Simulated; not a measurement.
Values are calculated unless marked as measured or tabulated.
Er4+, configuration [Xe] 4f10. Level of theory: scalar-relativistic Kohn-Sham, RPBE, spin-polarised, spherical densities, finite nucleus; open shells are filled with parallel spins first (spin-orbit coupling, left out, can overturn this in heavy ions); Fermi nuclear charge, rms radius 5.2516 fm (a radial shooting solver on a logarithmic mesh with Libxc functionals).

Unscreened Slater integrals over Kohn-Sham orbitals (eV). They are taken over the spin-up orbitals. Empty in this configuration: 5d.

integral    value
F0(4f,4f)  34.860
F2(4f,4f)  16.651
F4(4f,4f)  10.462
F6(4f,4f)  7.5308
F0(4f,5p)  21.480
F2(4f,5p)  7.2507
G2(4f,5p)  3.5025
G4(4f,5p)  2.7695
F0(4f,5s)  23.943
G3(4f,5s)  4.1787
F0(4f,5d)  16.636
F2(4f,5d)  4.2854
F4(4f,5d)  2.1026
G1(4f,5d)  1.8602
G3(4f,5d)  1.5783
G5(4f,5d)  1.2204
F0(5p,5p)  17.804
F2(5p,5p)  9.6529
F0(5p,5s)  18.943
G1(5p,5s)  12.734
F0(5p,5d)  14.877
F2(5p,5d)  7.4163
G1(5p,5d)  8.8226
G3(5p,5d)  5.4856
F0(5s,5s)  20.410
F0(5s,5d)  15.450
G2(5s,5d)  5.7358
F0(5d,5d)  13.143
F2(5d,5d)  6.9734
F4(5d,5d)  4.6547

Derived for the open shells (J is the average intra-shell exchange parameter used in DFT+U). 4f: F4/F2 = 0.628, F6/F2 = 0.452, J = (286 F2 + 195 F4 + 250 F6)/6435 = 1.350 eV.

Cost: the run behind this took 0.27 s on one thread of Arm Neoverse V2. The host was shared with other jobs, which can slow a run.
